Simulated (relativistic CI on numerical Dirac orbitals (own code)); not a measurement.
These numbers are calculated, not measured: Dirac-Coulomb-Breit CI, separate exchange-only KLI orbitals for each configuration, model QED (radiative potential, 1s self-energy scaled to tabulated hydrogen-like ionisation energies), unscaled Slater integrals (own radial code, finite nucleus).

Configuration list (outside the closed core 1s2): 2s²2p⁶, 2s²2p⁵3s, 2s²2p⁵3p, 2s²2p⁵3d, 2s2p⁶3s, 2s2p⁶3p, 2s2p⁶3d, 2s²2p⁵4s, 2s²2p⁵4p, 2s²2p⁵4d, 2s²2p⁵4f, 2s²2p⁴3s², 2s²2p⁴3s3p, 2s²2p⁵5s, 2s²2p⁴3s3d, 2s²2p⁵5p, 2s²2p⁴3p², 2s²2p⁵5d, 2s²2p⁵5f, 2s²2p⁵5g, 2s2p⁶4s, 2s²2p⁴3p3d, 2s2p⁶4p, 2s2p⁶4d, 2s2p⁵3s², 2s2p⁶4f, 2s²2p⁴3d², 2s2p⁵3s3p, 2s2p⁵3s3d, 2s2p⁵3p², 2s2p⁶5s, 2s2p⁵3p3d, 2s2p⁶5p, 2s2p⁶5d, 2s2p⁶5f, 2s2p⁶5g. Levels of other configurations are missing.

At this charge energies of transitions that change n are usually good to better than 1 %, and those within a shell (Δn = 0) to a few per cent.

Outline of the computed level scheme of Ac LXXX. Lowest level of each configuration: 2s²2p⁶ ¹S0 at 0.0 eV; 2s²2p⁵3s ³P°2 at 12053.1 eV; 2s²2p⁵3p ³P1 at 12255.9 eV; 2s²2p⁵3d ³P°0 at 13382.9 eV; 2s2p⁶3s ³S1 at 16028.8 eV; 2s2p⁶3p ³P°1 at 16234.7 eV; 2s²2p⁵4s ³P°2 at 17286.9 eV; 2s²2p⁵4p ³D2 at 17363.6 eV; 2s2p⁶3d ³D1 at 17373.5 eV.

Some strong electric-dipole decays among the lowest 45 levels: 2s²2p⁵3d ¹P°1 → 2s²2p⁶ ¹S0 (6.1e+15 s⁻¹); 2s²2p⁵3d ³D°1 → 2s²2p⁶ ¹S0 (3.8e+15 s⁻¹); 2s2p⁶3p ³P°1 → 2s²2p⁶ ¹S0 (1.1e+15 s⁻¹); 2s2p⁶3p ¹P°1 → 2s²2p⁶ ¹S0 (8.7e+14 s⁻¹); 2s²2p⁵3s ¹P°1 → 2s²2p⁶ ¹S0 (4.0e+14 s⁻¹); 2s²2p⁵3d ³P°1 → 2s²2p⁶ ¹S0 (3.3e+14 s⁻¹); 2s²2p⁵4s ¹P°1 → 2s²2p⁶ ¹S0 (1.4e+14 s⁻¹); 2s2p⁶3p ³P°0 → 2s²2p⁵3p ³P1 (1.4e+14 s⁻¹).

LS names give the leading component of a level, which can be under half, so a name can repeat, a term be missing and a line seem to break the LS rules.

Run time: the run behind this took 1.8 s of wall time on one thread (processor not recorded).
